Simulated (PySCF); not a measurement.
Predicted microwave data (PBE0/pcSseg-1 in PySCF (dipole) on a GFN2-xTB geometry, gas phase) for one isomer of C7H13ClO:

```
Rotational constants : A = 1699, B = 981.2, C = 826.4 MHz
Dipole components    : |μa| = 2.03 D, |μb| = 0.50 D, |μc| = 2.15 D
Inertial defect      : -200.94 u·Å²
κ                    : -0.65
```

Question: Which structure is it? (One computed conformer of each.)
A. `[CH3:1][CH2:2][C@@H:3]([CH3:4])[C@@H:5]([CH3:6])[C:7](=[O:8])[Cl:9]` with C1–C2–C3–C4 174°, C2–C3–C5–C6 -178°, C3–C5–C7–O8 -31°
B. `[CH3:1][CH:2]([CH3:3])[CH2:4][C@H:5]([CH3:6])[C:7](=[O:8])[Cl:9]` with C1–C2–C4–C5 -173°, C2–C4–C5–C6 178°, C4–C5–C7–O8 -123°
C. `[CH3:1][CH2:2][CH2:3][C@@H:4]([CH2:5][CH3:6])[C:7](=[O:8])[Cl:9]` with C1–C2–C3–C4 -177°, C2–C3–C4–C5 175°, C3–C4–C5–C6 -175°, C3–C4–C7–O8 -61°

Answer: A. It is CC[C@@H](C)[C@@H](C)C(=O)Cl, an asymmetric top, point group C1. The candidates at the same level (rigid rotor, commonest isotopes):

```tsv
SMILES	A (MHz)	B (MHz)	C (MHz)	μa (D)	μb (D)	μc (D)	Δ (u·Å²)	point group	rotor
CCC[C@@H](CC)C(=O)Cl	1555	912.8	690.1	1.17	2.24	1.65	-146.36	C1	asymmetric top
CC[C@@H](C)[C@@H](C)C(=O)Cl	1699	981.2	826.4	2.03	0.50	2.15	-200.94	C1	asymmetric top
CC(C)C[C@H](C)C(=O)Cl	1772	866.3	826.8	1.76	1.44	1.97	-257.26	C1	near-prolate asymmetric top
```

`CCC[C@@H](CC)C(=O)Cl` has C 17 % too low; `CC(C)C[C@H](C)C(=O)Cl` has B 12 % too low. No structure here is proved a minimum.

Timing: 3 timed runs behind this (PBE0/pcSseg-1 NMR shielding; inputs of 22 atoms) took 61 s to 2.6 min of wall time each, on one thread (processor not recorded).
